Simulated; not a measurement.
Total energies of InCl2Me (CH₃Cl₂In) from the program at r2SCAN-D4/def2-TZVP, gas phase (1 Eh = 27.2114 eV = 2625.5 kJ/mol). The reference geometry is relaxed at r2SCAN-D4/def2-SVP.

```xyz
7

In   -0.234   -0.333   -0.910
Cl   -2.399   -0.972   -1.572
Cl    1.301   -0.560   -2.678
C     0.273    0.372    1.049
H     0.067    1.451    1.084
H     1.340    0.190    1.236
H    -0.347   -0.148    1.791
```

| state | geometry | energy (Eh) |
| --- | --- | --- |
| charge 0 singlet | reference | -1150.58637 |
| charge 1 doublet | reference | -1150.21146 |
| free In atom (doublet) | – | -190.18147 |
| free Cl atom (doublet) | – | -460.11688 |
| free C atom (triplet) | – | -37.83292 |
| free H atom (doublet) | – | -0.49993 |

In the def2 sets In takes a core potential; there is no spin–orbit coupling.

Problem. Work out the vertical ionisation energy to the doublet.

Solution. E(charge 1 doublet) − E(charge 0 singlet) = -1150.21146 − (-1150.58637) = 0.37491 Eh = 10.20 eV. For comparison, −ε of the highest occupied level is 7.56 eV at this level, 2.64 eV less.

Problem. What is the binding energy per atom against free atoms?

Solution. Atoms: 1 × (-190.18147) + 2 × (-460.11688) + 1 × (-37.83292) + 3 × (-0.49993) = -1149.74794 Eh. Binding: -1149.74794 − (-1150.58637) = 0.83843 Eh = 22.81 eV, or 3.26 eV for each of 7 atoms (no zero-point energy, no counterpoise term).

Of two timed runs behind this (r2SCAN-D4/def2-TZVP single point; inputs of 7 atoms), the shorter needed 2.8 s of wall time and the longer 6 s, on 4 threads of Arm Neoverse V2. Launch command: `dft run in.yaml --threads 4 --pin off --events-out ev --progress --plain --max-ram 3916MiB`. The hosts were shared, so the times are rough. The program was a development build.
